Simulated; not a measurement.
Nudged elastic band run: H$_{4}$O$_{3}$Si

input.yaml

```yaml
crystal:
  periodic: [false, false, false]
  atoms:
    - { symbol: Si, position_ang: [-0.040612, -0.126285, 0.416842] }
    - { symbol: H, position_ang: [0.076205, 0.094701, 1.860748] }
    - { symbol: O, position_ang: [1.391087, -0.640444, -0.207689] }
    - { symbol: H, position_ang: [2.18126, -0.142173, -0.074039] }
    - { symbol: O, position_ang: [-0.53866, 1.298151, -0.212239] }
    - { symbol: H, position_ang: [-0.922693, 1.317991, -1.074989] }
    - { symbol: O, position_ang: [-1.117888, -1.294672, 0.025179] }
    - { symbol: H, position_ang: [-0.799002, -2.155769, -0.194514] }
basis:
  gaussian: { orbitals: def2-SVP }
hamiltonian:
  xc: hf
neb:
  order_check: false
  images: 5
  f_tol: 0.05
  max_iterations: 60
  spring: 0.1
  final_atoms:
    - { symbol: Si, position_ang: [-1.16876709, -0.050486, 0.57658555] }
    - { symbol: H, position_ang: [1.90061669, -0.04119179, 1.56521528] }
    - { symbol: O, position_ang: [1.39573355, 0.00370633, 0.76588139] }
    - { symbol: H, position_ang: [1.72092498, -0.67454268, 0.18982016] }
    - { symbol: O, position_ang: [-1.09736174, 1.28192134, -0.39155855] }
    - { symbol: H, position_ang: [-0.77296987, 1.17646028, -1.27493658] }
    - { symbol: O, position_ang: [-0.80862401, -1.2226827, -0.57478482] }
    - { symbol: H, position_ang: [-0.9398555, -2.12168478, -0.31692344] }
  initial_path:
    images:
      - { positions_ang: [[-0.040612, -0.126285, 0.416842], [0.076205, 0.094701, 1.860748], [1.391087, -0.640444, -0.207689], [2.18126, -0.142173, -0.074039], [-0.53866, 1.298151, -0.212239], [-0.922693, 1.317991, -1.074989], [-1.117888, -1.294672, 0.025179], [-0.799002, -2.155769, -0.194514]] }
      - { positions_ang: [[-0.02666596, -0.08317822, 0.28106313], [0.31978683, 0.04102232, 1.72687552], [1.53148324, -0.43261934, 0.03284591], [2.16553928, -0.41535311, 0.07027789], [-0.61870297, 1.33168872, -0.30893373], [-1.19172389, 1.27128836, -0.97033521], [-1.00239047, -1.30967887, -0.19570692], [-0.94762906, -2.05166985, -0.09678759]] }
      - { positions_ang: [[-0.01271993, -0.04007144, 0.14528426], [0.56336865, -0.01265636, 1.59300303], [1.67187948, -0.22479469, 0.27338082], [2.14981856, -0.68853323, 0.21459477], [-0.69874595, 1.36522644, -0.40562845], [-1.46075477, 1.22458572, -0.86568142], [-0.88689293, -1.32468575, -0.41659283], [-1.09625612, -1.94757069, 0.00093881]] }
      - { positions_ang: [[0.00122611, 0.00303534, 0.00950539], [0.80695048, -0.06633504, 1.45913055], [1.81227572, -0.01697003, 0.51391574], [2.13409784, -0.96171334, 0.35891166], [-0.77878892, 1.39876416, -0.50232318], [-1.72978566, 1.17788307, -0.76102763], [-0.7713954, -1.33969262, -0.63747875], [-1.24488317, -1.84347154, 0.09866522]] }
      - { positions_ang: [[-0.38877162, -0.01480511, 0.19853211], [1.17150589, -0.05795396, 1.49449212], [1.67342833, -0.01007791, 0.59790429], [1.99637355, -0.86598979, 0.30254783], [-0.88497986, 1.35981655, -0.46540164], [-1.41084706, 1.17740881, -0.93233061], [-0.78380494, -1.30068932, -0.61658077], [-1.14320728, -1.93620928, -0.03986433]] }
      - { positions_ang: [[-0.77876936, -0.03264556, 0.38755883], [1.53606129, -0.04957287, 1.5298537], [1.53458094, -0.00318579, 0.68189284], [1.85864927, -0.77026623, 0.24618399], [-0.9911708, 1.32086895, -0.42848009], [-1.09190847, 1.17693455, -1.10363359], [-0.79621448, -1.26168601, -0.59568279], [-1.04153139, -2.02894703, -0.17839388]] }
      - { positions_ang: [[-1.16876709, -0.050486, 0.57658555], [1.90061669, -0.04119179, 1.56521528], [1.39573355, 0.00370633, 0.76588139], [1.72092498, -0.67454268, 0.18982016], [-1.09736174, 1.28192134, -0.39155855], [-0.77296987, 1.17646028, -1.27493658], [-0.80862401, -1.2226827, -0.57478482], [-0.9398555, -2.12168478, -0.31692344]] }
```

Launched with:

```bash
$ dft run input.yaml --threads 1 --pin off --max-ram 2048MiB --backend cpu --events-out ev --progress --plain --runs-dir out
```

Output, in part (warnings, iteration lines, the closing report on the highest movable image, with atoms numbered from 0):

```
NEB end point (image 0): max|allowed force component| = 1.198e-2 eV/Å (the criterion of neb.relax_end_points is 1.000e-2)
NEB end point (image 6): max|allowed force component| = 2.838e-2 eV/Å (the criterion of neb.relax_end_points is 1.000e-2)
NEB iter   1: max|band force component| = 6.206e1 eV/Å  barrier→ = 9.2909 eV  barrier← = 6.8497 eV  Δτ_max = 0.2000 Å  (197 SCF iters)
NEB iter   2: max|band force component| = 1.042e1 eV/Å  barrier→ = 4.0391 eV  barrier← = 1.5979 eV  Δτ_max = 0.2000 Å  (135 SCF iters)
NEB iter   3: max|band force component| = 5.795e0 eV/Å  barrier→ = 3.5977 eV  barrier← = 1.1565 eV  Δτ_max = 0.1949 Å  (133 SCF iters)
NEB iter   4: max|band force component| = 2.714e0 eV/Å  barrier→ = 3.1514 eV  barrier← = 0.7102 eV  Δτ_max = 0.0883 Å  (132 SCF iters)
NEB iter   5: max|band force component| = 9.562e-1 eV/Å  barrier→ = 3.2048 eV  barrier← = 0.7636 eV  Δτ_max = 0.0844 Å  (132 SCF iters)
NEB iter   6: max|band force component| = 5.237e-1 eV/Å  barrier→ = 3.1917 eV  barrier← = 0.7505 eV  Δτ_max = 0.1939 Å  (125 SCF iters)
NEB iter   7: max|band force component| = 9.242e-1 eV/Å  barrier→ = 3.0966 eV  barrier← = 0.6554 eV  Δτ_max = 0.1028 Å  (134 SCF iters)
NEB iter   8: max|band force component| = 6.816e-1 eV/Å  barrier→ = 3.0577 eV  barrier← = 0.6165 eV  Δτ_max = 0.1023 Å  (144 SCF iters)
NEB iter   9: max|band force component| = 1.082e0 eV/Å  barrier→ = 2.9387 eV  barrier← = 0.4975 eV  CI = image 4  Δτ_max = 0.0998 Å  (141 SCF iters)
NEB iter  10: max|band force component| = 2.488e0 eV/Å  barrier→ = 3.2758 eV  barrier← = 0.8346 eV  CI = image 4  Δτ_max = 0.0994 Å  (135 SCF iters)
NEB iter  11: max|band force component| = 2.938e0 eV/Å  barrier→ = 3.3926 eV  barrier← = 0.9514 eV  CI = image 4  Δτ_max = 0.1996 Å  (136 SCF iters)
NEB iter  12: max|band force component| = 2.740e0 eV/Å  barrier→ = 3.8742 eV  barrier← = 1.4330 eV  CI = image 4  Δτ_max = 0.1987 Å  (135 SCF iters)
NEB iter  13: max|band force component| = 2.683e0 eV/Å  barrier→ = 4.1830 eV  barrier← = 1.7418 eV  CI = image 4  Δτ_max = 0.1931 Å  (136 SCF iters)
NEB iter  14: max|band force component| = 1.835e0 eV/Å  barrier→ = 4.4224 eV  barrier← = 1.9812 eV  CI = image 4  Δτ_max = 0.1962 Å  (135 SCF iters)
NEB iter  15: max|band force component| = 1.506e0 eV/Å  barrier→ = 4.5037 eV  barrier← = 2.0625 eV  CI = image 4  Δτ_max = 0.1998 Å  (140 SCF iters)
NEB iter  16: max|band force component| = 1.403e0 eV/Å  barrier→ = 4.4457 eV  barrier← = 2.0046 eV  CI = image 4  Δτ_max = 0.2000 Å  (139 SCF iters)
NEB iter  17: max|band force component| = 5.864e-1 eV/Å  barrier→ = 4.4314 eV  barrier← = 1.9902 eV  CI = image 4  Δτ_max = 0.1848 Å  (134 SCF iters)
NEB iter  18: max|band force component| = 1.120e0 eV/Å  barrier→ = 4.3911 eV  barrier← = 1.9499 eV  CI = image 4  Δτ_max = 0.0931 Å  (123 SCF iters)
NEB iter  19: max|band force component| = 3.550e-1 eV/Å  barrier→ = 4.3796 eV  barrier← = 1.9384 eV  CI = image 4  Δτ_max = 0.0551 Å  (130 SCF iters)
NEB iter  20: max|band force component| = 1.830e-1 eV/Å  barrier→ = 4.3741 eV  barrier← = 1.9329 eV  CI = image 4  Δτ_max = 0.1826 Å  (119 SCF iters)
NEB iter  21: max|band force component| = 2.080e-1 eV/Å  barrier→ = 4.3669 eV  barrier← = 1.9257 eV  CI = image 4  Δτ_max = 0.0526 Å  (119 SCF iters)
NEB iter  22: max|band force component| = 1.104e-1 eV/Å  barrier→ = 4.3657 eV  barrier← = 1.9245 eV  CI = image 4  Δτ_max = 0.0911 Å  (113 SCF iters)
NEB iter  23: max|band force component| = 3.609e-1 eV/Å  barrier→ = 4.3656 eV  barrier← = 1.9244 eV  CI = image 4  Δτ_max = 0.0474 Å  (118 SCF iters)
NEB iter  24: max|band force component| = 9.891e-2 eV/Å  barrier→ = 4.3655 eV  barrier← = 1.9243 eV  CI = image 4  Δτ_max = 0.0945 Å  (120 SCF iters)
NEB iter  25: max|band force component| = 5.559e-2 eV/Å  barrier→ = 4.3655 eV  barrier← = 1.9243 eV  CI = image 4  Δτ_max = 0.0633 Å  (121 SCF iters)
NEB iter  26: max|band force component| = 1.649e-1 eV/Å  barrier→ = 4.3655 eV  barrier← = 1.9243 eV  CI = image 4  Δτ_max = 0.0326 Å  (119 SCF iters)
NEB iter  27: max|band force component| = 3.261e-2 eV/Å  barrier→ = 4.3655 eV  barrier← = 1.9243 eV  CI = image 4  Δτ_max = 0.0000 Å  (264 SCF iters)
Total energy: -14029.26308809 eV, -515.5659091113 hartree
Atom 0 at    -0.357768    -0.097736     0.525064 Å, force     0.000562     0.000248    -0.000418 eV/Å
Atom 1 at     0.919833     0.248061     1.446271 Å, force    -0.001261     0.000292     0.001294 eV/Å
Atom 2 at     1.483100     0.035992     0.327478 Å, force     0.000986    -0.000313    -0.001077 eV/Å
Atom 3 at     1.996331    -0.763406     0.238965 Å, force    -0.000124     0.000069    -0.000219 eV/Å
Atom 4 at    -1.040416     0.738273    -0.720948 Å, force    -0.000520    -0.000531    -0.000530 eV/Å
Atom 5 at    -1.043886     1.681982    -0.691295 Å, force     0.000437     0.000143     0.000724 eV/Å
Atom 6 at    -0.679805    -1.663217     0.135263 Å, force    -0.000020     0.000260     0.000033 eV/Å
Atom 7 at    -1.047692    -1.828450    -0.721499 Å, force    -0.000060    -0.000169     0.000193 eV/Å
Dipole moment:     0.133981     0.068454    -0.133995 e Å
```

The run converged. The profile has 2 maxima (images 2, 4) with wells between them (image 3): this band takes more than one step, which may be the mechanism or a detour left from its start path. Neighbouring images differ by up to 4.3 eV, so the band resolves the path poorly. The order of the point at the top wasn't checked. The orbitals stay closed-shell, which can raise the energy where a bond breaks towards radicals; this wasn't checked here.

Final band (atoms are numbered from 1 in the order of the input):

```json
{"image": "0", "path coordinate (Å)": "0.00", "energy (kJ/mol)": "0.0", "Si1–H2 (Å)": "1.47", "Si1–O3 (Å)": "1.64", "H2–O3 (Å)": "2.56"}
{"image": "1", "path coordinate (Å)": "1.17", "energy (kJ/mol)": "9.5", "Si1–H2 (Å)": "1.48", "Si1–O3 (Å)": "1.63", "H2–O3 (Å)": "2.56"}
{"image": "2", "path coordinate (Å)": "2.34", "energy (kJ/mol)": "10.3", "Si1–H2 (Å)": "1.48", "Si1–O3 (Å)": "1.63", "H2–O3 (Å)": "2.56"}
{"image": "3", "path coordinate (Å)": "3.50", "energy (kJ/mol)": "8.0", "Si1–H2 (Å)": "1.46", "Si1–O3 (Å)": "1.64", "H2–O3 (Å)": "2.43"}
{"image": "4", "path coordinate (Å)": "4.64", "energy (kJ/mol)": "421.2", "Si1–H2 (Å)": "1.61", "Si1–O3 (Å)": "1.86", "H2–O3 (Å)": "1.27"}
{"image": "5", "path coordinate (Å)": "5.98", "energy (kJ/mol)": "249.3", "Si1–H2 (Å)": "2.69", "Si1–O3 (Å)": "2.22", "H2–O3 (Å)": "0.95"}
{"image": "6", "path coordinate (Å)": "7.32", "energy (kJ/mol)": "235.5", "Si1–H2 (Å)": "3.22", "Si1–O3 (Å)": "2.57", "H2–O3 (Å)": "0.95"}
```

The run took 2.4 min on 1 thread of Arm Neoverse V1, with other jobs on the host, peak memory 0.14 GiB.
